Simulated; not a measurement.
iodine atom (I), doublet (all electrons, no relativity). Base run: the program with B3LYP/STO-3G.

The program was given this input:
Input:
```yaml
crystal:
  periodic: [false, false, false]
  atoms:
    - {symbol: I, position_ang: [0.00000000, 0.00000000, 0.00000000]}
basis:
  gaussian:
    orbitals: STO-3G
hamiltonian:
  xc: b3lyp
magnetization: {spin_polarized: true, initial_magnetization: 1}
```

Each row names what was changed in the base input (with any setting that the change needs).

```tsv
change	ΔE vs base (eV)	<S^2>	outcome
base	0.00	0.750	converged
charge = -1; multiplicity = 1	0.86	0.000	converged
charge = 0; multiplicity = 4	-	-	input refused
charge = 0; multiplicity = 6	-	-	input refused
charge = 1; multiplicity = 3	8.71	2.000	converged
charge = 1; multiplicity = 3; reference = restricted open-shell	8.71	2.000	converged
charge = 1; multiplicity = 1	10.45	0.000	converged
reference = restricted open-shell	0.00	0.750	converged
charge = 2; multiplicity = 2	27.84	1.750	converged
```

All states are at the same geometry, so the differences are vertical. Another spin state of an ion may lie lower. Anions depend strongly on diffuse functions, and one that lies above the neutral species isn't bound at this level. A row whose <S^2> is well above S(S+1) is a mixture of spin states.

- charge = 0; multiplicity = 4: ended with `Error: 28 electrons of one spin do not fit in 27 independent orbitals`
- charge = 0; multiplicity = 6: ended with `Error: 29 electrons of one spin do not fit in 27 independent orbitals`
